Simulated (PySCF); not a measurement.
Al(H)2(Me)(OH2) (CH₇AlO), SMILES O.[CH3][AlH2] (of its parts, which are bonded in the computed structure), neutral, multiplicity 1. Atoms are numbered in the order given.

```xyz
10

Al     0.6607     0.0906     0.0000
H      1.4002    -0.3090     1.3684
H      1.4002    -0.3090    -1.3684
C     -0.5428     1.6494     0.0000
H     -1.1941     1.6801     0.8911
H      0.0372     2.5903     0.0000
H     -1.1941     1.6801    -0.8911
O     -0.6029    -1.5277     0.0000
H     -0.4794    -2.0921     0.7788
H     -0.4794    -2.0921    -0.7788
```
Charge 0, spin multiplicity 1.

Geometry optimised at B3LYP-D3(BJ)/def2-SVP.

Calculation: B3LYP/def2-TZVPD run with PySCF.

ESP charges are fitted to the potential on shells at 1.4 to 2.0 van der Waals radii. Atomic charges (e):

| atom | ESP fit | IAO | meta-Löwdin |
|---|---|---|---|
| Al1 | 0.79 | 0.71 | 0.51 |
| H2 | -0.36 | -0.26 | -0.20 |
| H3 | -0.36 | -0.26 | -0.20 |
| C4 | -0.43 | -0.80 | -0.65 |
| H5 | 0.06 | 0.13 | 0.11 |
| H6 | 0.06 | 0.14 | 0.11 |
| H7 | 0.06 | 0.13 | 0.11 |
| O8 | -0.61 | -0.60 | -0.55 |
| H9 | 0.40 | 0.40 | 0.38 |
| H10 | 0.40 | 0.40 | 0.38 |
